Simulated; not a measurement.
All-electron atom: Ce VI in [Kr] 4d10 5s2 5p5 (the NIST ground configuration).

Method: Dirac Kohn-Sham, LDA (Slater exchange, Perdew-Wang correlation), spin-unpolarised, spherical densities, finite nucleus; open shells fill j = l - 1/2 first; Fermi nuclear charge, rms radius 4.8771 fm; computed with a radial shooting solver on a logarithmic mesh with Libxc functionals.

Energy parts (hartree):
total: -8853.0156
kinetic: 9495.5676
electron-nucleus: -21453.7450
Hartree: 3306.5187
exchange-correlation: -201.3569

Orbitals (lengths in bohr, moments of r in powers of bohr; <r^-3> diverges for s and p1/2):
orbital  occ.  eigenvalue (hartree)      <r>  <r^-3>      <r^4>  small-component weight
1s1/2       2             -1479.169  0.02459       -  1.781e-06                4.60e-02
2s1/2       2             -238.6714   0.1048       -  0.0002931                9.99e-03
2p1/2       2             -225.5748  0.08799       -  0.0001842                1.00e-02
2p3/2       4             -209.1859  0.09419    7080  0.0002296                9.43e-03
3s1/2       2             -53.17170   0.2787       -    0.01197                3.06e-03
3p1/2       2             -47.61121   0.2683       -    0.01113                3.00e-03
3p3/2       4             -44.39257   0.2805    1428    0.01315                2.83e-03
3d3/2       4             -34.62725   0.2515   234.2    0.01006                2.72e-03
3d5/2       6             -33.93555   0.2553   213.0    0.01060                2.67e-03
4s1/2       2             -12.50076   0.6353       -     0.3014                9.57e-04
4p1/2       2             -10.42948   0.6530       -     0.3508                8.93e-04
4p3/2       4              -9.72455   0.6800   313.7     0.4116                8.37e-04
4d3/2       4              -6.30903   0.7304   43.15     0.6131                6.97e-04
4d5/2       6              -6.18400   0.7397   38.89     0.6442                6.83e-04
5s1/2       2              -3.41186    1.436       -      7.514                2.44e-04
5p1/2       2              -2.78797    1.561       -      10.72                2.09e-04
5p3/2       3              -2.65890    1.620   57.64      12.38                1.96e-04

The highest occupied level is 5p3/2 at -72.352 eV. The electron density at the nucleus is 3.814e+05 e/bohr^3. The density falls to 0.001 e/bohr^3 at r = 3.17 bohr.

The run behind this took 0.11 s (wall time) on one thread (processor not recorded).
